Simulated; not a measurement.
A nudged elastic band was laid between two geometries of AlH₅OSSi (9 atoms, charge 0, multiplicity 1).

Level of theory: RKS B3LYP-D4/def2-SVP.

* movable images: 7
* climbing image: yes
* spring: 5.0 eV/Å²
* optimiser: quadratic models (default)
* start path: through a guess of the saddle point
* force threshold: 0.05 eV/Å
* iteration limit: 60
* end points: relaxed

First end point:

```xyz
9
Properties=species:S:1:pos:R:3
Al -0.453 1.532 -1.340
O 0.267 0.120 -0.701
Si 0.572 -1.139 0.316
S -0.857 -1.239 1.933
H -0.457 1.692 -2.909
H -1.034 2.601 -0.334
H 1.950 -0.993 0.858
H 0.408 -2.438 -0.388
H -0.394 -0.136 2.566
```

Last end point:

```xyz
9
Properties=species:S:1:pos:R:3
Al -0.456 1.776 -1.461
O 0.218 0.273 -1.043
Si 0.744 -1.292 -0.740
S -0.773 -1.518 1.692
H 0.140 2.563 -2.694
H -1.655 2.312 -0.577
H 1.870 -0.957 0.277
H -0.032 -2.550 2.157
H -0.056 -0.607 2.389
```

Question: What changes between the two ends?

Answer: Bonds broken: Si3–H8. Bonds formed: S4–H8. AlH5OSSi becomes AlH3OSi + H2S.

Question: Give the energies along the band, and the barrier.

Answer: The run converged. The highest image is number 4 of 0 to 8, 62.8 kcal/mol above the first end and 12.0 kcal/mol above the last; the last end lies 50.8 kcal/mol above the first. A structure lower than the last end lies on the path between it and the top, so the climb from that side starts below the end, which may itself be a saddle point or a shallow side well. Neighbouring images differ by up to 2.3 eV, so the band resolves the path poorly. A vibrational analysis at the climbing image gives one clearly imaginary mode, 872i cm⁻¹: a first-order saddle point. The orbitals stay closed-shell, which can raise the energy where a bond breaks towards radicals; this wasn't checked here.

```
image  path coordinate (Å)  energy (kcal/mol)  Si3–H8 (Å)  S4–H8 (Å)
    0                 0.00                0.0        1.49       2.90
    1                 0.98                0.2        1.49       2.90
    2                 1.97                1.6        1.49       3.00
    3                 2.95                9.3        1.47       2.65
    4                 3.94               62.8        1.62       1.71
    5                 4.77               53.6        2.61       1.36
    6                 5.60               50.6        3.33       1.35
    7                 6.43               50.8        3.28       1.35
    8                 7.26               50.8        3.25       1.35
```

Question: What is the geometry of the highest image?

Answer: 
```xyz
9
Properties=species:S:1:pos:R:3
Al -0.474 1.565 -1.580
O 0.357 0.186 -0.990
Si 0.776 -1.122 -0.079
S -0.798 -0.857 2.055
H 0.077 2.204 -2.911
H -1.730 2.080 -0.779
H 2.012 -0.747 0.698
H -0.384 -1.894 0.755
H 0.163 -1.414 2.831
```

The band took 28 iterations and about 11 core-minutes.

The run took 6 min on 2 threads of Intel(R) Xeon(R) Platinum 8375C CPU @ 2.90GHz (Ice Lake), with other jobs on the host, peak memory 0.25 GiB.
